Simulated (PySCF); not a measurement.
PySCF input file for B(All)(F)(OH) (C3H6BFO), SMILES C=CCB(O)F, PBE/def2-TZVP. Geometry optimised at ωB97X-D3(BJ)/def2-SVP. One conformer was computed; it need not be the lowest.

```python
import numpy as np
from pyscf import gto, scf, dft, lo
from pyscf.data import radii
from pyscf.prop.polarizability import rks as pol

mol = gto.M(
    atom='''
    B     0.51904084    0.54469485    0.66288340
    C     0.31988452   -0.94810542    0.15472552
    C    -0.97094300   -1.12137091   -0.59557011
    C    -1.12664012   -0.94575296   -1.91230000
    H     0.39285559   -1.63953883    1.00930856
    H     1.18360815   -1.16854432   -0.49943332
    H    -1.85873719   -1.34965052    0.00949995
    H    -0.27333289   -0.72393078   -2.56480922
    H    -2.10617612   -1.04310218   -2.39016248
    F     1.39567266    0.79862789    1.63943182
    O    -0.13591140    1.59889699    0.13155481
    H    -0.74099267    1.31384122   -0.56727783
    ''',
    basis='def2-TZVP',
    charge=0,
    spin=0,
    max_memory=1600,
    verbose=4,
)
mf = dft.RKS(mol, xc='pbe').density_fit(auxbasis='def2-universal-jkfit')
mf.grids.level = 3
mf.conv_tol = 1e-10
mf.max_cycle = 100
mf.kernel()
mf.analyze()

dm = mf.make_rdm1()
dma, dmb = (dm[0], dm[1]) if dm.ndim == 3 else (dm / 2, dm / 2)
S, Zs, sl = mol.intor('int1e_ovlp'), mol.atom_charges(), mol.aoslice_by_atom()[:, 2:]
def atom_sum(d, blocks=sl):
    return np.array([d[p0:p1].sum() for p0, p1 in blocks])
pop = {'Mulliken': (atom_sum(np.diag(dma @ S)), atom_sum(np.diag(dmb @ S)))}
for name, c in (('lowdin', lo.orth_ao(mol, 'lowdin', pre_orth_ao=None)), ('meta_lowdin', lo.orth_ao(mol, 'meta_lowdin'))):
    c = S @ c
    pop[name] = (atom_sum(np.diag(c.T @ dma @ c)), atom_sum(np.diag(c.T @ dmb @ c)))
orbo = mf.mo_coeff[:, mf.mo_occ > 0]
c = S @ lo.vec_lowdin(lo.iao.iao(mol, orbo), S)
ref = lo.iao.reference_mol(mol).aoslice_by_atom()[:, 2:]
pop['IAO'] = (atom_sum(np.diag(c.T @ dma @ c), ref), atom_sum(np.diag(c.T @ dmb @ c), ref))
for name, (a, b) in pop.items():
    print(name, 'charges', (Zs - a - b).round(4), 'spin', (a - b).round(4))
PS, RS = (dma + dmb) @ S, (dma - dmb) @ S
mayer = np.array([[(PS[a:b, c:d] * PS[c:d, a:b].T + RS[a:b, c:d] * RS[c:d, a:b].T).sum() for c, d in sl] for a, b in sl])
c = S @ lo.orth_ao(mol, 'lowdin', pre_orth_ao=None)
wa, wb = c.T @ dma @ c, c.T @ dmb @ c
wiberg = np.array([[2 * (wa[a:b, e:f]**2 + wb[a:b, e:f]**2).sum() for e, f in sl] for a, b in sl])
for i in range(mol.natm):
    for j in range(i):
        if max(mayer[i, j], wiberg[i, j]) > 0.1:
            print(f'bond order {mol.atom_symbol(j)}{j + 1}-{mol.atom_symbol(i)}{i + 1}: Mayer {mayer[i, j]:.3f}, Wiberg (Lowdin) {wiberg[i, j]:.3f}')
# multipoles about the centre of nuclear charge
Zn = np.array([gto.charge(mol.atom_pure_symbol(i)) for i in range(mol.natm)])
O = Zn @ mol.atom_coords() / Zn.sum()
R = mol.atom_coords() - O
with mol.with_common_orig(O):
    r, rr = mol.intor('int1e_r'), mol.intor('int1e_rr').reshape(3, 3, mol.nao, mol.nao)
dip = (Zs @ R - np.einsum('xij,ij->x', r, dma + dmb)) * 2.541746473
q2 = np.einsum('a,ax,ay->xy', Zs, R, R) - np.einsum('xyij,ij->xy', rr, dma + dmb)
quad = (1.5 * q2 - 0.5 * np.trace(q2) * np.eye(3)) * 1.3450342
print('dipole / D', dip.round(4), 'traceless quadrupole (Buckingham) / D A', quad.round(4))
# charges fitted to the electrostatic potential on shells of 1.4 to 2.0 van der Waals radii
rv = radii.VDW[Zn]
leb = dft.LebedevGrid.MakeAngularGrid(50)[:, :3]
pts = np.vstack([p for s in (1.4, 1.6, 1.8, 2.0) for i in range(mol.natm) for p in [mol.atom_coord(i) + s * rv[i] * leb]
                 for p in [p[(np.linalg.norm(p[:, None] - mol.atom_coords(), axis=2) >= s * rv - 1e-6).all(1)]]])
A = 1 / np.linalg.norm(pts[:, None] - mol.atom_coords(), axis=2)
V = A @ Zs - np.hstack([np.einsum('gij,ij->g', mol.intor('int1e_grids', grids=p), dma + dmb) for p in np.array_split(pts, 40)])
n = mol.natm
esp = np.linalg.solve(np.block([[A.T @ A, np.ones((n, 1))], [np.ones((1, n)), np.zeros((1, 1))]]), np.r_[A.T @ V, mol.charge])[:n]
print('ESP charges', esp.round(4))
p = pol.Polarizability(mf)
p.max_cycle_cphf = 60
try:
    alpha = p.polarizability()
except RuntimeError as err:
    print('polarisability failed:', err)
```

Program output:

```
PySCF version 2.14.0

[INPUT] verbose = 4
[INPUT] num. atoms = 12
[INPUT] num. electrons = 46
[INPUT] charge = 0
[INPUT] spin (= nelec alpha-beta = 2S) = 0
[INPUT] symmetry False subgroup None
[INPUT] Mole.unit = angstrom
[INPUT] Symbol           X                Y                Z      unit          X                Y                Z       unit  Magmom
[INPUT]  1 B      0.519040840000   0.544694850000   0.662883400000 AA    0.980845035064   1.029324087961   1.252668078521 Bohr   0.0
[INPUT]  2 C      0.319884520000  -0.948105420000   0.154725520000 AA    0.604494134288  -1.791659581016   0.292388857281 Bohr   0.0
[INPUT]  3 C     -0.970943000000  -1.121370910000  -0.595570110000 AA   -1.834816352564  -2.119083903954  -1.125464395877 Bohr   0.0
[INPUT]  4 C     -1.126640120000  -0.945752960000  -1.912300000000 AA   -2.129041267747  -1.787214075897  -3.613723268006 Bohr   0.0
[INPUT]  5 H      0.392855590000  -1.639538830000   1.009308560000 AA    0.742389471604  -3.098279359290   1.907316753579 Bohr   0.0
[INPUT]  6 H      1.183608150000  -1.168544320000  -0.499433320000 AA    2.236695242303  -2.208228729216  -0.943792192282 Bohr   0.0
[INPUT]  7 H     -1.858737190000  -1.349650520000   0.009499950000 AA   -3.512504226644  -2.550469846677   0.017952303697 Bohr   0.0
[INPUT]  8 H     -0.273332890000  -0.723930780000  -2.564809220000 AA   -0.516524302936  -1.368030907343  -4.846786987559 Bohr   0.0
[INPUT]  9 H     -2.106176120000  -1.043102180000  -2.390162480000 AA   -3.980096036899  -1.971177440137  -4.516752480411 Bohr   0.0
[INPUT] 10 F      1.395672660000   0.798627890000   1.639431820000 AA    2.637439086943   1.509187987539   3.098077139697 Bohr   0.0
[INPUT] 11 O     -0.135911400000   1.598896990000   0.131554810000 AA   -0.256835323206   3.021477412491   0.248602561269 Bohr   0.0
[INPUT] 12 H     -0.740992670000   1.313841220000  -0.567277830000 AA   -1.400273206610   2.482800076964  -1.071999735238 Bohr   0.0

nuclear repulsion = 214.557924765582
[...]
MO #204 energy= 6.75788982416293   occ= 0
MO #205 energy= 6.75819524988629   occ= 0
MO #206 energy= 6.89312327929581   occ= 0
MO #207 energy= 6.9114739420524    occ= 0
MO #208 energy= 6.94944319897866   occ= 0
MO #209 energy= 6.99826755141891   occ= 0
MO #210 energy= 7.15866584138058   occ= 0
MO #211 energy= 7.37003699531857   occ= 0
MO #212 energy= 8.23156103458335   occ= 0
MO #213 energy= 8.30719200457658   occ= 0
MO #214 energy= 8.6129439365972    occ= 0
MO #215 energy= 8.74881701538155   occ= 0
MO #216 energy= 8.83750479797365   occ= 0
MO #217 energy= 15.5316517236348   occ= 0
MO #218 energy= 21.8413013693119   occ= 0
MO #219 energy= 22.1453498005378   occ= 0
MO #220 energy= 22.3851727092202   occ= 0
MO #221 energy= 43.1253707465834   occ= 0
MO #222 energy= 56.6942457602244   occ= 0
 ** Mulliken pop on meta-lowdin orthogonal AOs  **
 ** Mulliken pop  **
pop of  0 B 1s            1.99954
pop of  0 B 2s            0.68287
pop of  0 B 3s            0.00835
pop of  0 B 4s            0.00041
pop of  0 B 5s            0.00095
pop of  0 B 2px           0.50190
pop of  0 B 2py           0.72238
pop of  0 B 2pz           0.51415
pop of  0 B 3px           0.01042
pop of  0 B 3py           0.01722
pop of  0 B 3pz           0.01129
pop of  0 B 4px           0.00127
pop of  0 B 4py           0.00120
pop of  0 B 4pz           0.00127
pop of  0 B 3dxy          0.00177
pop of  0 B 3dyz          0.00223
pop of  0 B 3dz^2         0.00426
pop of  0 B 3dxz          0.00182
pop of  0 B 3dx2-y2       0.00287
pop of  0 B 4dxy          0.00068
pop of  0 B 4dyz          0.00068
pop of  0 B 4dz^2         0.00051
pop of  0 B 4dxz          0.00045
pop of  0 B 4dx2-y2       0.00074
pop of  0 B 4f-3          0.00021
pop of  0 B 4f-2          0.00063
pop of  0 B 4f-1          0.00012
pop of  0 B 4f+0          0.00041
pop of  0 B 4f+1          0.00070
pop of  0 B 4f+2          0.00051
pop of  0 B 4f+3          0.00018
pop of  1 C 1s            1.99985
pop of  1 C 2s            1.01392
pop of  1 C 3s            0.00199
pop of  1 C 4s            0.00107
pop of  1 C 5s            0.00005
pop of  1 C 2px           1.04127
pop of  1 C 2py           1.17878
pop of  1 C 2pz           1.10999
pop of  1 C 3px           0.00292
pop of  1 C 3py           0.00145
pop of  1 C 3pz           0.00269
pop of  1 C 4px           0.00051
pop of  1 C 4py           0.00028
pop of  1 C 4pz           0.00048
pop of  1 C 3dxy          0.00035
pop of  1 C 3dyz          0.00064
pop of  1 C 3dz^2         0.00049
pop of  1 C 3dxz          0.00112
pop of  1 C 3dx2-y2       0.00091
pop of  1 C 4dxy          0.00020
pop of  1 C 4dyz          0.00027
pop of  1 C 4dz^2         0.00028
pop of  1 C 4dxz          0.00029
pop of  1 C 4dx2-y2       0.00026
pop of  1 C 4f-3          0.00017
pop of  1 C 4f-2          0.00003
pop of  1 C 4f-1          0.00035
pop of  1 C 4f+0          0.00007
pop of  1 C 4f+1          0.00006
pop of  1 C 4f+2          0.00124
pop of  1 C 4f+3          0.00006
pop of  2 C 1s            1.99985
pop of  2 C 2s            0.99828
pop of  2 C 3s            0.00323
pop of  2 C 4s            0.00029
pop of  2 C 5s            0.00006
pop of  2 C 2px           1.04183
pop of  2 C 2py           0.96593
pop of  2 C 2pz           1.06005
pop of  2 C 3px           0.00322
pop of  2 C 3py           0.00312
pop of  2 C 3pz           0.00423
pop of  2 C 4px           0.00038
pop of  2 C 4py           0.00049
pop of  2 C 4pz           0.00080
pop of  2 C 3dxy          0.00046
pop of  2 C 3dyz          0.00086
pop of  2 C 3dz^2         0.00170
pop of  2 C 3dxz          0.00073
pop of  2 C 3dx2-y2       0.00108
pop of  2 C 4dxy          0.00011
pop of  2 C 4dyz          0.00013
pop of  2 C 4dz^2         0.00017
pop of  2 C 4dxz          0.00051
pop of  2 C 4dx2-y2       0.00010
pop of  2 C 4f-3          0.00018
pop of  2 C 4f-2          0.00011
pop of  2 C 4f-1          0.00013
pop of  2 C 4f+0          0.00079
pop of  2 C 4f+1          0.00023
pop of  2 C 4f+2          0.00043
pop of  2 C 4f+3          0.00021
pop of  3 C 1s            1.99985
pop of  3 C 2s            1.03098
pop of  3 C 3s            0.00338
pop of  3 C 4s            0.00050
pop of  3 C 5s            0.00006
pop of  3 C 2px           1.11481
pop of  3 C 2py           1.05045
pop of  3 C 2pz           1.07117
pop of  3 C 3px           0.00326
pop of  3 C 3py           0.00469
pop of  3 C 3pz           0.00504
pop of  3 C 4px           0.00024
pop of  3 C 4py           0.00078
pop of  3 C 4pz           0.00100
pop of  3 C 3dxy          0.00024
pop of  3 C 3dyz          0.00060
pop of  3 C 3dz^2         0.00200
pop of  3 C 3dxz          0.00074
pop of  3 C 3dx2-y2       0.00142
pop of  3 C 4dxy          0.00004
pop of  3 C 4dyz          0.00009
pop of  3 C 4dz^2         0.00007
pop of  3 C 4dxz          0.00049
pop of  3 C 4dx2-y2       0.00006
pop of  3 C 4f-3          0.00016
pop of  3 C 4f-2          0.00010
pop of  3 C 4f-1          0.00014
pop of  3 C 4f+0          0.00074
pop of  3 C 4f+1          0.00024
pop of  3 C 4f+2          0.00054
pop of  3 C 4f+3          0.00028
pop of  4 H 1s            0.85308
pop of  4 H 2s            0.00425
pop of  4 H 3s            0.00250
pop of  4 H 2px           0.00007
pop of  4 H 2py           0.00028
pop of  4 H 2pz           0.00037
pop of  5 H 1s            0.84961
pop of  5 H 2s            0.00387
pop of  5 H 3s            0.00247
pop of  5 H 2px           0.00036
pop of  5 H 2py           0.00017
pop of  5 H 2pz           0.00021
pop of  6 H 1s            0.87370
pop of  6 H 2s            0.00458
pop of  6 H 3s            0.00266
pop of  6 H 2px           0.00051
pop of  6 H 2py           0.00024
pop of  6 H 2pz           0.00025
pop of  7 H 1s            0.87544
pop of  7 H 2s            0.00434
pop of  7 H 3s            0.00255
pop of  7 H 2px           0.00041
pop of  7 H 2py           0.00027
pop of  7 H 2pz           0.00029
pop of  8 H 1s            0.86550
pop of  8 H 2s            0.00472
pop of  8 H 3s            0.00262
pop of  8 H 2px           0.00055
pop of  8 H 2py           0.00025
pop of  8 H 2pz           0.00016
pop of  9 F 1s            1.99995
pop of  9 F 2s            1.77373
pop of  9 F 3s            0.00300
pop of  9 F 4s            0.00082
pop of  9 F 5s            0.00002
pop of  9 F 2px           1.79558
pop of  9 F 2py           1.91511
pop of  9 F 2pz           1.78037
pop of  9 F 3px           0.00085
pop of  9 F 3py           0.00378
pop of  9 F 3pz           0.00066
pop of  9 F 4px           0.00022
pop of  9 F 4py           0.00011
pop of  9 F 4pz           0.00023
pop of  9 F 3dxy          0.00071
pop of  9 F 3dyz          0.00084
pop of  9 F 3dz^2         0.00155
pop of  9 F 3dxz          0.00332
pop of  9 F 3dx2-y2       0.00106
pop of  9 F 4dxy          0.00008
pop of  9 F 4dyz          0.00010
pop of  9 F 4dz^2         0.00018
pop of  9 F 4dxz          0.00056
pop of  9 F 4dx2-y2       0.00014
pop of  9 F 4f-3          0.00002
pop of  9 F 4f-2          0.00006
pop of  9 F 4f-1          0.00002
pop of  9 F 4f+0          0.00004
pop of  9 F 4f+1          0.00013
pop of  9 F 4f+2          0.00011
pop of  9 F 4f+3          0.00002
pop of  10 O 1s           1.99993
pop of  10 O 2s           1.57154
pop of  10 O 3s           0.00328
pop of  10 O 4s           0.00107
pop of  10 O 5s           0.00004
pop of  10 O 2px          1.57433
pop of  10 O 2py          1.74774
pop of  10 O 2pz          1.55310
pop of  10 O 3px          0.00382
pop of  10 O 3py          0.00285
pop of  10 O 3pz          0.00417
pop of  10 O 4px          0.00022
pop of  10 O 4py          0.00038
pop of  10 O 4pz          0.00027
pop of  10 O 3dxy         0.00328
pop of  10 O 3dyz         0.00314
pop of  10 O 3dz^2        0.00098
pop of  10 O 3dxz         0.00229
pop of  10 O 3dx2-y2      0.00212
pop of  10 O 4dxy         0.00026
pop of  10 O 4dyz         0.00022
pop of  10 O 4dz^2        0.00007
pop of  10 O 4dxz         0.00025
pop of  10 O 4dx2-y2      0.00018
pop of  10 O 4f-3         0.00004
pop of  10 O 4f-2         0.00042
pop of  10 O 4f-1         0.00002
pop of  10 O 4f+0         0.00011
pop of  10 O 4f+1         0.00033
pop of  10 O 4f+2         0.00023
pop of  10 O 4f+3         0.00014
pop of  11 H 1s           0.62869
pop of  11 H 2s           0.00722
pop of  11 H 3s           0.00623
pop of  11 H 2px          0.00118
pop of  11 H 2py          0.00124
pop of  11 H 2pz          0.00114
 [note: PySCF takes these on meta-Lowdin orbitals]
 ** Mulliken atomic charges  **
charge of    0B =      0.50801
charge of    1C =     -0.36203
charge of    2C =     -0.08968
charge of    3C =     -0.29416
charge of    4H =      0.13945
charge of    5H =      0.14331
charge of    6H =      0.11806
charge of    7H =      0.11670
charge of    8H =      0.12619
charge of    9F =     -0.28339
charge of   10O =     -0.47677
charge of   11H =      0.35430
Dipole moment(X, Y, Z, Debye): -1.18380, -1.48409, -1.42569
Mulliken charges [ 0.3051 -0.256  -0.1425 -0.2942  0.1268  0.1283  0.1185  0.1216  0.1262
 -0.2207 -0.3363  0.3232] spin [0. 0. 0. 0. 0. 0. 0. 0. 0. 0. 0. 0.]
lowdin charges [-0.9139 -0.2035 -0.1952 -0.2313  0.1712  0.1806  0.1481  0.1267  0.1262
  0.3395  0.2382  0.2134] spin [0. 0. 0. 0. 0. 0. 0. 0. 0. 0. 0. 0.]
meta_lowdin charges [ 0.508  -0.362  -0.0897 -0.2942  0.1395  0.1433  0.1181  0.1167  0.1262
 -0.2834 -0.4768  0.3543] spin [0. 0. 0. 0. 0. 0. 0. 0. 0. 0. 0. 0.]
IAO charges [ 0.5963 -0.4663 -0.1201 -0.349   0.1703  0.1729  0.1481  0.1448  0.1554
 -0.3088 -0.5185  0.3748] spin [0. 0. 0. 0. 0. 0. 0. 0. 0. 0. 0. 0.]
bond order B1-C2: Mayer 0.992, Wiberg (Lowdin) 1.173
bond order B1-C3: Mayer 0.040, Wiberg (Lowdin) 0.209
bond order C2-C3: Mayer 0.988, Wiberg (Lowdin) 1.227
bond order C2-C4: Mayer 0.020, Wiberg (Lowdin) 0.228
bond order C3-C4: Mayer 1.927, Wiberg (Lowdin) 2.156
bond order B1-H5: Mayer 0.021, Wiberg (Lowdin) 0.116
bond order C2-H5: Mayer 0.934, Wiberg (Lowdin) 0.797
bond order B1-H6: Mayer 0.030, Wiberg (Lowdin) 0.128
bond order C2-H6: Mayer 0.917, Wiberg (Lowdin) 0.780
bond order C3-H7: Mayer 0.946, Wiberg (Lowdin) 0.823
bond order C4-H7: Mayer 0.005, Wiberg (Lowdin) 0.114
bond order C3-H8: Mayer 0.003, Wiberg (Lowdin) 0.114
bond order C4-H8: Mayer 0.950, Wiberg (Lowdin) 0.885
bond order C3-H9: Mayer 0.011, Wiberg (Lowdin) 0.120
bond order C4-H9: Mayer 0.949, Wiberg (Lowdin) 0.892
bond order B1-F10: Mayer 1.212, Wiberg (Lowdin) 2.065
bond order B1-O11: Mayer 1.428, Wiberg (Lowdin) 2.055
bond order C2-O11: Mayer -0.026, Wiberg (Lowdin) 0.109
bond order B1-H12: Mayer 0.025, Wiberg (Lowdin) 0.154
bond order O11-H12: Mayer 0.855, Wiberg (Lowdin) 0.916
dipole / D [-1.1838 -1.4841 -1.4257] traceless quadrupole (Buckingham) / D A [[ 3.1323 -1.9445 -2.5919]
 [-1.9445 -4.6581 -4.5665]
 [-2.5919 -4.5665  1.5258]]
ESP charges [ 0.6257 -0.5254  0.1002 -0.5698  0.1564  0.1727  0.0976  0.2172  0.1935
 -0.2683 -0.5617  0.362 ]
Isotropic polarizability 54.8630426762
Polarizability anisotropy 12.1395777356
```

The calculation finished and met its thresholds. Polarisabilities are in bohr³. The anisotropy that PySCF prints uses only the diagonal elements of the tensor in the input axes. It leaves out the off-diagonal ones (here xy 1.92, xz 9.76, yz 1.69), so the rotationally invariant anisotropy is considerably larger.

Cost: very roughly 80 core-seconds.
